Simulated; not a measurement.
`CC(F)C(F)(F)CF` → `FC[C@@H](F)[C@H](F)CF`  (isomerisation)

Computed with an electronic-structure code on PBE0-D4/def2-TZVP structures; ΔE is electronic, products minus reactants. CCSD(T)/CBS adds triple-zeta CCSD(T) − MP2 to the extrapolated MP2 energy (def2 sets, frozen cores). DFT in def2-TZVPP. Each species was taken in one conformer, which may not be the lowest.

`CC(F)C(F)(F)CF`:

Z-matrix (Å, degrees):
```
C
C 1 1.504
H 1 1.090 2 109.4
H 1 1.090 2 110.6 3 -120.1
H 1 1.091 2 110.2 3 119.4
F 2 1.385 1 109.8 3 60.2
C 2 1.523 1 113.2 3 179.9
H 2 1.094 1 111.7 3 -59.0
F 7 1.359 2 107.7 1 63.0
F 7 1.358 2 110.5 1 -53.9
C 7 1.514 2 114.8 1 -174.7
F 11 1.373 7 109.6 2 -56.7
H 11 1.093 7 108.6 2 -176.0
H 11 1.091 7 109.5 2 63.2
```

`FC[C@@H](F)[C@H](F)CF`:

Cartesian coordinates in Å:
```
F 0.741 -2.408 1.650
C 0.319 -1.832 0.473
C 0.280 -0.334 0.627
F 1.573 0.151 0.711
C -0.452 0.339 -0.514
F -0.030 -0.189 -1.722
C -0.243 1.830 -0.523
F -1.134 2.418 -1.392
H 1.013 -2.111 -0.322
H -0.680 -2.212 0.238
H -0.223 -0.081 1.568
H -1.523 0.124 -0.423
H 0.772 2.067 -0.847
H -0.413 2.239 0.478
```

Q: Is it downhill or uphill in electronic energy at CCSD(T)/CBS, and by how much? (An estimate is asked.)

A: Computed: Uphill: ΔE = +12.6 kcal/mol.

Q: What do these levels give: PBE-D4, BLYP-D4, r2SCANh-D4, BLYP, PBE0, RPA@PBE/def2-TZVPP, HF/def2-SVP, CCSD(T)/def2-SVP, HF/def2-TZVPP, SCS-MP2/def2-TZVPP, HF/def2-QZVPP, HF/CBS(def2)? (Estimate.)

A: The calculation gave: PBE-D4 12.2, BLYP-D4 11.4, r2SCANh-D4 13.8, BLYP 10.7, PBE0 12.3, RPA@PBE/def2-TZVPP 11.9, HF/def2-SVP 14.4, CCSD(T)/def2-SVP 16.1, HF/def2-TZVPP 11.9, SCS-MP2/def2-TZVPP 12.2, HF/def2-QZVPP 11.8, HF/CBS(def2) 11.8 kcal/mol.

Largest T1 diagnostic among the species: 0.011.

Leaving LDA and LC-ωPBE aside and taking each functional with its dispersion term where it has one, the values, not all of them listed here, spread over 2.4 kcal/mol, from BLYP-D4 to B97M-V. LDA lies +2.4 kcal/mol from PBE without D4. In def2-TZVPP, CCSD(T) changes the Hartree–Fock value by +0.9 kcal/mol (the triples alone add +0.3 kcal/mol) and MP2 changes it by +1.1 kcal/mol.

Wall-clock times of runs on species here (14 atoms): r2SCANh-D4/def2-TZVPP single point (2 runs), 12 to 13 s each; LC-wPBE/def2-TZVPP single point (2 runs), 13 to 14 s each; B97M-V/def2-TZVPP single point (2 runs), 14 s each; CCSD(T)/def2-SVP single point (2 runs), 14 to 16 s each; MP2/def2-QZVPP single point (2 runs), 20 to 21 s each; PBE0-D4/def2-TZVP relaxation (2 runs), 24 to 37 s each. They ran on one NVIDIA H100 GPU, with 2 threads of AMD EPYC 7R13. The hosts and some GPUs were shared with other jobs. The program was a development build.
